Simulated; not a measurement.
K, 19 electrons, occupied as [Ne] 3s2 3p4 4s1 5s2 (not the ground configuration). Calculated with a radial shooting solver on a logarithmic mesh with Libxc functionals: scalar-relativistic Kohn-Sham, LDA (Slater exchange, Perdew-Wang correlation), spin-polarised, spherical densities, point nucleus; open shells are filled with parallel spins first.

X-ray form factor f0, the Fourier transform of the density (f0(0) = 19):

| sin(theta)/lambda (1/angstrom) | f0 (electrons) |
|---|---|
| 0.05 | 17.024 |
| 0.1 | 15.452 |
| 0.15 | 14.337 |
| 0.2 | 13.045 |
| 0.25 | 11.871 |
| 0.3 | 10.844 |
| 0.4 | 9.172 |
| 0.5 | 7.983 |
| 0.6 | 7.150 |
| 0.8 | 5.920 |
| 1 | 4.819 |
| 1.25 | 3.610 |
| 1.5 | 2.712 |
| 2 | 1.748 |

The run behind this took 0.13 s on one thread (processor not recorded).
